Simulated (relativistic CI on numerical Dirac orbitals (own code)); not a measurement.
Energy levels of Es³³⁺

These numbers are calculated, not measured: Dirac-Coulomb-Breit CI, separate exchange-only KLI orbitals for each configuration, a model potential for QED, unscaled Slater integrals (own radial code, finite nucleus).

Configurations in the expansion (outside the closed core [Kr] 4d10): 4f14.5s2.5p4, 4f14.5s.5p5, 4f14.5s2.5p3.5d, 4f14.5p6, 4f14.5s.5p4.5d, 4f14.5s2.5p3.5f, 4f14.5s2.5p3.5g, 4f14.5s.5p4.5f, 4f13.5s2.5p5, 4f14.5p5.5d, 4f14.5s.5p3.5d2, 4f14.5s2.5p3.6s, 4f14.5s2.5p2.5d.5f, 4f14.5s.5p4.5g, 4f14.5s2.5p3.6p, 4f14.5p5.5f, 4f14.5p5.6s, 4f13.5s2.5p4.5d, 4f14.5s.5p3.5d.6s, 4f14.5s.5p4.6s, 4f14.5s2.5p2.5f.6s, 4f14.5s2.5p3.6d, 4f14.5s2.5p2.5d2, 4f14.5s2.5p.5d3, 4f14.5s.5p2.5d3, 4f14.5s2.5p.5d2.5f, 4f14.5s2.5p.5d2.5g, 4f14.5s.5p2.5d2.5f, 4f14.5p4.5d2, 4f14.5p3.5d3, 4f14.5p3.5d2.5f, 4f14.5p3.5d2.5g, 4f14.5s2.5p2.6s2, 4f14.5s2.5p.5d.6s2, 4f14.5s.5p2.5d.6s2, 4f14.5s2.5p.5f.6s2, 4f14.5s2.5p.5g.6s2, 4f14.5s.5p2.5f.6s2. Double excitations out of closed p, d and f shells are left out; levels of such configurations are missing from the list, as are those of other unlisted configurations, and high levels can miss mixing partners. These lack a partner that the ground configuration has and come out too high: 4f13.5s2.5p4.5d, 4f14.5s2.5p3.6s, 4f14.5s.5p4.5g, 4f14.5s2.5p3.6p, 4f14.5s.5p4.6s.

The lowest level is 4f14.5s2.5p4 3P_2, with 68 % of that term; Hund's rules for 4f14.5s2.5p4 give 3P with J = 2, in agreement.

```
No.     Configuration  Term  J  E (cm⁻¹)   %      Next component (%)      jj configuration (%)
  1      4f14.5s2.5p4    3P  2         0  68                   31 1D              5p3/2^2 (99)
  2      4f14.5s2.5p4    1S  0     53497  64                   36 3P              5p3/2^2 (99)
  3      4f14.5s2.5p4    3P  1    893377  99                                5p1/2 5p3/2^3 (99)
  4      4f14.5s2.5p4    1D  2    918800  68                   31 3P        5p1/2 5p3/2^3 (99)
  5   4f14.5s2.5p3.5d   3D°  2   1001156  32                  30 3F°          5p3/2 5d3/2 (98)
  6   4f14.5s2.5p3.5d   3P°  0   1016949  62                  26 5D°          5p3/2 5d3/2 (99)
  7   4f14.5s2.5p3.5d   3D°  1   1021483  32                  28 3P°          5p3/2 5d3/2 (98)
  8   4f14.5s2.5p3.5d   3F°  3   1023659  28                  20 3G°          5p3/2 5d3/2 (96)
  9   4f14.5s2.5p3.5d   3F°  4   1169207  50                  26 5D°          5p3/2 5d5/2 (99)
 10   4f14.5s2.5p3.5d   3D°  2   1190614  33                  29 3P°          5p3/2 5d5/2 (96)
 11   4f14.5s2.5p3.5d   3D°  3   1257180  41                  20 1F°          5p3/2 5d5/2 (95)
 12   4f14.5s2.5p3.5d   3D°  1   1276509  36                  29 3P°          5p3/2 5d5/2 (97)
 13       4f14.5s.5p5   3P°  2   1577948  91   3 4f14.5s2.5p3.5d 3D°           5s 5p3/2^3 (91)
 14       4f14.5s.5p5   1P°  1   1652097  52                  36 3P°           5s 5p3/2^3 (87)
 15      4f14.5s2.5p4    3P  0   1833461  63                   35 1S              5p3/2^4 (98)
 16   4f14.5s2.5p3.5d   3D°  1   1868200  45                  42 5D°  5p1/2 5p3/2^2 5d3/2 (97)
 17   4f14.5s2.5p3.5d   3F°  2   1868253  44                  29 5D°  5p1/2 5p3/2^2 5d3/2 (98)
 18   4f14.5s2.5p3.5d   5D°  0   1871832  53                  27 1S°  5p1/2 5p3/2^2 5d3/2 (97)
 19   4f14.5s2.5p3.5d   3G°  3   1890120  32                  31 3F°  5p1/2 5p3/2^2 5d3/2 (96)
 20   4f14.5s2.5p3.5d   3G°  4   1913614  50                  36 1G°  5p1/2 5p3/2^2 5d3/2 (99)
 21   4f14.5s2.5p3.5d   3F°  2   1946951  65                  23 1D°  5p1/2 5p3/2^2 5d3/2 (96)
 22   4f14.5s2.5p3.5d   3D°  3   1991497  45                  21 1F°  5p1/2 5p3/2^2 5d3/2 (92)
 23   4f14.5s2.5p3.5d   3P°  2   1996885  35                  27 3D°  5p1/2 5p3/2^2 5d3/2 (92)
 24   4f14.5s2.5p3.5d   3S°  1   2002539  36                  31 3P°  5p1/2 5p3/2^2 5d3/2 (90)
 25   4f14.5s2.5p3.5d   3D°  3   2029436  52                  23 3F°  5p1/2 5p3/2^2 5d5/2 (95)
 26   4f14.5s2.5p3.5d   5D°  4   2029587  53                  21 3G°  5p1/2 5p3/2^2 5d5/2 (99)
 27  4f14.5s2.5p2.5d2    3F  2   2030957  40                   23 5G      5p1/2^2 5d3/2^2 (98)
 28   4f14.5s2.5p3.5d   3D°  1   2048206  44                  33 1P°  5p1/2 5p3/2^2 5d3/2 (88)
 29   4f14.5s2.5p3.5d   3F°  4   2062378  70                  28 1G°  5p1/2 5p3/2^2 5d5/2 (99)
 30   4f14.5s2.5p3.5d   3G°  5   2070952  99                          5p1/2 5p3/2^2 5d5/2 (99)
 31   4f14.5s2.5p3.5d   3D°  1   2073557  39                  26 1P°  5p1/2 5p3/2^2 5d5/2 (88)
 32   4f14.5s2.5p3.5d   1S°  0   2076638  49                  46 3P°  5p1/2 5p3/2^2 5d5/2 (94)
 33  4f14.5s2.5p2.5d2    3P  0   2085694  57                   28 5D      5p1/2^2 5d3/2^2 (97)
 34   4f14.5s2.5p3.5d   3D°  2   2119192  44                  40 3P°  5p1/2 5p3/2^2 5d5/2 (99)
 35   4f14.5s2.5p3.5d   1F°  3   2137125  36                  33 3F°  5p1/2 5p3/2^2 5d5/2 (99)
 36   4f14.5s2.5p3.5d   3D°  2   2164803  43                  21 1D°  5p1/2 5p3/2^2 5d5/2 (95)
 37   4f14.5s2.5p3.5d   3S°  1   2172616  35                  30 1P°  5p1/2 5p3/2^2 5d5/2 (93)
 38   4f14.5s2.5p3.5d   1F°  3   2195138  47                  22 3D°  5p1/2 5p3/2^2 5d5/2 (93)
 39   4f14.5s2.5p3.5d   3P°  2   2206350  41                  35 1D°  5p1/2 5p3/2^2 5d5/2 (93)
 40  4f14.5s2.5p2.5d2    3F  3   2220063  31                   22 5G  5p1/2^2 5d3/2 5d5/2 (95)
 41  4f14.5s2.5p2.5d2    1G  4   2241792  23                   21 3F  5p1/2^2 5d3/2 5d5/2 (90)
 42  4f14.5s2.5p2.5d2    3P  2   2243057  22                   18 3F  5p1/2^2 5d3/2 5d5/2 (94)
 43  4f14.5s2.5p2.5d2    3P  1   2254073  36                   33 5D  5p1/2^2 5d3/2 5d5/2 (96)
 44  4f14.5s2.5p2.5d2    3F  4   2407737  26                   12 5F      5p1/2^2 5d5/2^2 (80)
 45   4f14.5s2.5p3.5f    3G  3   2430933  28                   27 3F          5p3/2 5f5/2 (83)
 46   4f14.5s2.5p3.5f    3F  2   2435098  16  14 4f14.5s2.5p2.5d2 3P      5p1/2^2 5d5/2^2 (62)
 47   4f14.5s2.5p3.5f    3G  4   2460599  23                   20 3F          5p3/2 5f5/2 (50)
 48   4f14.5s2.5p3.5f    3D  1   2464081  50                   23 5F          5p3/2 5f5/2 (87)
 49   4f14.5s2.5p3.5f    3D  2   2466039  21                   17 5F          5p3/2 5f5/2 (56)
 50       4f14.5s.5p5   3P°  0   2485351  88   4 4f14.5s2.5p3.5d 3P°     5s 5p1/2 5p3/2^4 (88)
 51   4f14.5s2.5p3.5f    3F  3   2500411  27                   26 3D          5p3/2 5f7/2 (81)
 52   4f14.5s2.5p3.5f    3G  5   2503333  47                   25 5F          5p3/2 5f7/2 (94)
 53  4f14.5s2.5p2.5d2    3P  0   2507482  58                   20 1S      5p1/2^2 5d5/2^2 (89)
 54    4f14.5s.5p4.5d    5D  2   2534636  35                   23 3D     5s 5p3/2^2 5d3/2 (88)
 55    4f14.5s.5p4.5d    5P  1   2545077  35                   23 5D     5s 5p3/2^2 5d3/2 (92)
 56       4f14.5s.5p5   3P°  1   2549498  53                  37 1P°     5s 5p1/2 5p3/2^4 (89)
 57    4f14.5s.5p4.5d    5D  3   2565203  35                   17 3D     5s 5p3/2^2 5d3/2 (69)
 58   4f14.5s2.5p3.5f    3F  2   2567251  25                   22 1D          5p3/2 5f7/2 (76)
 59   4f14.5s2.5p3.5f    1G  4   2573274  20                   19 3F          5p3/2 5f5/2 (39)
 60    4f14.5s.5p4.5d    3F  4   2613568  24   17 4f14.5s2.5p3.5f 3F     5s 5p3/2^2 5d3/2 (59)
 61    4f14.5s.5p4.5d    3D  1   2623826  56                   14 5P     5s 5p3/2^2 5d3/2 (88)
 62    4f14.5s.5p4.5d    3P  0   2643622  66                   20 5D     5s 5p3/2^2 5d3/2 (75)
 63    4f14.5s.5p4.5d    3D  2   2671233  38                   16 1D     5s 5p3/2^2 5d3/2 (79)
 64    4f14.5s.5p4.5d    3D  2   2686319  28                   21 3F     5s 5p3/2^2 5d3/2 (82)
 65    4f14.5s.5p4.5d    3D  1   2688316  37                   18 5F     5s 5p3/2^2 5d3/2 (83)
 66    4f14.5s.5p4.5d    3G  3   2689047  28                   25 3F     5s 5p3/2^2 5d3/2 (82)
 67    4f14.5s.5p4.5d    5F  5   2699530  66                   27 3G     5s 5p3/2^2 5d5/2 (92)
 68    4f14.5s.5p4.5d    3F  4   2709139  45                   36 5D     5s 5p3/2^2 5d5/2 (88)
 69    4f14.5s.5p4.5d    3P  0   2770431  55                   29 1S     5s 5p3/2^2 5d5/2 (72)
 70    4f14.5s.5p4.5d    3P  1   2773926  43                   16 3S     5s 5p3/2^2 5d5/2 (93)
```

Energies count from the lowest computed level; ° marks odd parity. Filled j subshells are mostly left out of the jj labels.

The mean weight of the leading LS term, summed over parents, in these 70 levels is 45 %, and that of the leading jj configuration (from the same eigenvectors) 89 %, so jj coupling describes them better and the LS labels are nominal.

At this charge energies of transitions that change n are usually good to better than 1 %, and those within a shell (Δn = 0) to a few per cent.

LS names give the leading component of a level, which can be under half, so a name can repeat, a term be missing and a line seem to break the LS rules.

Cost: the run behind this needed 21 s on one thread of AMD EPYC 7R43 (Zen 3). The host was shared, so the time is rough.
